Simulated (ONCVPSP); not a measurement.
## Building the ONCV potential for ruthenium (Ru) (PBE, scalar-relativistic).

| Quantity | Value |
| --- | --- |
| Element | ruthenium |
| Generator | ONCVPSP 4.0.1 |
| Type | optimised norm-conserving Vanderbilt (ONCV) |
| Functional | PBE |
| Relativity | scalar-relativistic |
| Frozen core | [Ar] 3d10 |
| Valence charge | 16 |
| Reference configuration | 4s2 4p6 4d7 5s1 |
| Partial waves | 4s+5s: rc 1.60 bohr, ncon 4, nbas 8, qcut 5.7 1/bohr, 2 projectors; 4p: rc 1.60 bohr, ncon 5, nbas 8, qcut 9.3 1/bohr, 2 projectors, debl 1.1 Ha; 4d: rc 1.90 bohr, ncon 4, nbas 8, qcut 8.3 1/bohr, 2 projectors, debl 2.5 Ha |
| Local potential | polynomial inside 1.40 bohr (lpopt 5, dvloc0 0 Ha) |
| Core correction | none |

In the p channel the program set the typed energies aside and used -1.706, 0.250 Ha.

All-electron outer shells of the reference configuration (PBE, scalar-relativistic, ld1.x):

```
shell  level (eV)  outermost node (bohr)  outermost maximum (bohr)
   3d     -273.12                      –                      0.30
   4s      -76.37                   0.48                      0.92
   4p      -46.42                   0.49                      0.98
   4d       -5.20                   0.48                      1.21
   5s       -4.24                   1.24                      2.73
```

Problem. Does the generator finish with these settings?

Solution. Yes, a potential is produced and its reference levels are reproduced.

Problem. Estimate the cutoffs (Ha) at which the residual kinetic energy of the hardest occupied pseudo-wave falls to 1 and 0.1 mHa per electron.

Solution. 31 Ha and 60 Ha.

Problem. What does a ghost test show?

Solution. No bound ghost flagged; no localised positive-energy state flagged.

Problem. Tests: 4s2 4p6 4d7 5s0; 4s2 4p6 4d6 5s0; 4s2 4p6 4d5 5s0; 4s2 4p6 4d7 5s0.5. Which has the largest error in its energy relative to the reference configuration, and how large is it?

Solution. 4s2 4p6 4d6 5s0, with -2.1 meV (all-electron minus pseudo) on +25.48 eV.

The ONCVPSP run behind this took 5.7 s of wall time on one thread (processor not recorded).
